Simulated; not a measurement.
cis-Ru(SnCl3)2(CO)4 (Sn2RuC4Cl6O4). Charge 0, multiplicity 1. Geometry PBE-D4/def2-SVP, basis def2-TZVP.

```
run  HOMO (eV)  LUMO (eV)
  A      -7.96      -4.29
  B      -7.81      -4.65
  C      -8.77      -3.56
  D      -7.62      -4.34
```

In the def2 sets Ru, Sn take a core potential; there is no spin–orbit coupling. Single mean-field runs in def2-TZVP are fitted with def2-universal-jkfit. Another isomer (singlet) lies 0.13 eV lower at PBE0-D4/def2-TZVP; other spin states weren't run for this one.

Question: The runs used LDA (SPW92), PBE, PBE0, r2SCAN. Estimate which is which.

Answer: A r2SCAN (0 % exact exchange); B LDA (SPW92) (0 % exact exchange); C PBE0 (25 % exact exchange); D PBE (0 % exact exchange). Exact exchange lowers occupied and raises empty levels; among semilocal functionals meta-GGAs tend to open the gap a little, and such runs are hard to tell apart. The gap grows from 3.16 eV (LDA (SPW92)) to 5.20 eV (PBE0).

Cost: 4 timed runs behind this (inputs of 17 atoms) took 3.4 to 4.7 s of wall time each, on one NVIDIA H100 GPU, with 2 threads of AMD EPYC 7R13. The hosts and some GPUs were shared with other jobs. The program was a development build.
